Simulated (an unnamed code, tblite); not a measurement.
Cost and result up the ladder for MnCl tetraethynylporphyrin (C₂₈H₁₂ClMnN₄) (46 atoms). Charge 0, multiplicity 5. Geometry: PBE-D4/def2-SVP.

Cartesian coordinates in Å:
```
C -2.7820 -3.3870 -4.2656
C -2.2199 -2.6991 -3.4200
C -1.5684 -1.8967 -2.4370
C -2.3593 -1.0213 -1.6611
C -3.7854 -0.8889 -1.8199
C -4.1971 0.0424 -0.9020
C -3.0184 0.4699 -0.1918
N -1.8994 -0.1782 -0.6712
C -3.0395 1.4315 0.8420
C -4.2966 1.9956 1.2109
C -5.3786 2.4793 1.5266
C -1.8857 1.8649 1.5308
C -1.9098 2.8583 2.5744
C -0.6152 3.0125 2.9988
C 0.1868 2.1114 2.2103
N -0.5980 1.4235 1.3087
C 1.5850 1.9815 2.3585
C 2.2336 2.7744 3.3511
C 2.7913 3.4572 4.2038
C 2.3768 1.1100 1.5791
C 3.8055 0.9910 1.7254
C 4.2172 0.0588 0.8083
C 3.0360 -0.3826 0.1108
N 1.9185 0.2741 0.5823
C 3.0558 -1.3493 -0.9182
C 4.3100 -1.9267 -1.2765
C 5.3880 -2.4226 -1.5868
C 1.9030 -1.7757 -1.6132
C 1.9301 -2.7527 -2.6722
C 0.6358 -2.9060 -3.0974
C -0.1692 -2.0210 -2.2940
N 0.6168 -1.3270 -1.3979
H -3.2785 -3.9960 -5.0081
H -4.3803 -1.4471 -2.5498
H -5.2061 0.4208 -0.7096
H -6.3329 2.9028 1.8068
H -2.8143 3.3659 2.9245
H -0.2193 3.6746 3.7753
H 3.2825 4.0570 4.9573
H 4.4028 1.5598 2.4450
H 5.2282 -0.3091 0.6065
H 6.3376 -2.8624 -1.8577
H 2.8371 -3.2480 -3.0333
H 0.2424 -3.5554 -3.8859
Mn -0.0292 -0.1586 0.1481
Cl -0.3380 -1.8059 1.6836
```

The unnamed code on 4 threads of AMD EPYC 7R13 on a shared host and a share (37 GiB) of an NVIDIA H100 80GB HBM3; xTB runs through tblite. Times are rough, summed over both states, and most runs start from the orbitals of an earlier one. No level here is sound enough to serve as a yardstick. The other state is a triplet at its own geometry.

The xTB rows come from tblite. B3LYP takes the VWN-RPA correlation. Single mean-field runs in def2-TZVP are fitted with def2-universal-jkfit.

Run but left out: HF/STO-3G, HF/def2-SVP, MP2/def2-SVP (quintet: ⟨S²⟩ 8.86 to 10.95, where a pure state has 6.00); PBE0-D4/def2-TZVP (triplet: ⟨S²⟩ 2.37, where a pure state has 2.00).

xTB has no spin-polarisation term.

```tsv
level	functions	wall time	triplet − quintet (eV)	remarks
GFN2-xTB	158	–	-0.80	–
GFN1-xTB	170	–	-1.11	–
PBE-D4/def2-TZVP	1146	42 s	0.42	spin-contaminated (⟨S²⟩ 2.19) (triplet)
BLYP-D4/def2-TZVP	1146	49 s	0.33	spin-contaminated (⟨S²⟩ 2.13) (triplet)
B3LYP-D4/def2-TZVP	1146	63 s	0.65	spin-contaminated (⟨S²⟩ 2.25) (triplet)
r2SCAN-D4/def2-TZVP (with forces)	1146	78 s	0.78	spin-contaminated (⟨S²⟩ 2.27) (triplet)
```
